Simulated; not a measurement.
Cl₂Fe, quintet, geometry from GFN2-xTB (such geometries of metal compounds can be far from the true shape).

The input:
Input:
```yaml
crystal:
  periodic: [false, false, false]
  atoms:
    - {symbol: Fe, position_ang: [-0.40815377, 0.20857746, -0.36293014]}
    - {symbol: Cl, position_ang: [1.54992816, 0.14750098, -0.93808064]}
    - {symbol: Cl, position_ang: [-0.92569298, -0.46650180, 1.49315026]}
basis:
  gaussian:
    orbitals: 6-31G__.json
hamiltonian:
  xc: hf
magnetization: {spin_polarized: true, initial_magnetization: 4}
```
The basis file holds 6-31G** in the JSON format of the Basis Set Exchange.

**Question.** What <S^2> does HF/6-31G** give?

**Answer.** 6.015

**Question.** Predict the total energy from HF/6-31G**.

**Answer.** -2181.345878 Ha

**Question.** Give the number of basis functions at the level HF/6-31G**.

**Answer.** 74
